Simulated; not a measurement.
Several starts with the same atoms were relaxed. CH8OSi2. Multiplicity 1 throughout.

A. [SiH3]CO[SiH3]
B. C[Si@@H](O)[SiH3]
C. OC([SiH3])[SiH3]
D. C[SiH2]O[SiH3]
E. OC[SiH2][SiH3]
F. C[SiH2][SiH2]O
G. CO[SiH2][SiH3]

### Question
Pick the start whose final structure lies lowest (PBE0/def2-TZVP, restricted).

### Answer
D (final structure: same bonds; Cs).

|  | first stationary point | final structure | point group | ΔE (kcal/mol) |
|---|---|---|---|---|
| A | minimum | same bonds | Cs | 51.8 |
| B | minimum | same bonds | C1 | 23.7 |
| C | minimum | same bonds | C1 | 74.3 |
| D | minimum | same bonds | Cs | 0.0 |
| E | minimum | same bonds | C1 | 69.3 |
| F | minimum | same bonds | C1 | 25.8 |
| G | minimum | same bonds | C1 | 46.7 |

ΔE is the electronic energy of the final structure above the lowest one found. Bonds are judged by distance (1.2 times the sum of covalent radii, 1.32 for bridging hydrogen, 1.5 where pieces are held stiffly; atoms across a flat four-ring of two O, N, S or halogen bridges, and doubly bridged s-block atoms, are not joined). A few starts can't show that the lowest structure is among them. Each isomer stands in the conformation that its start led to.
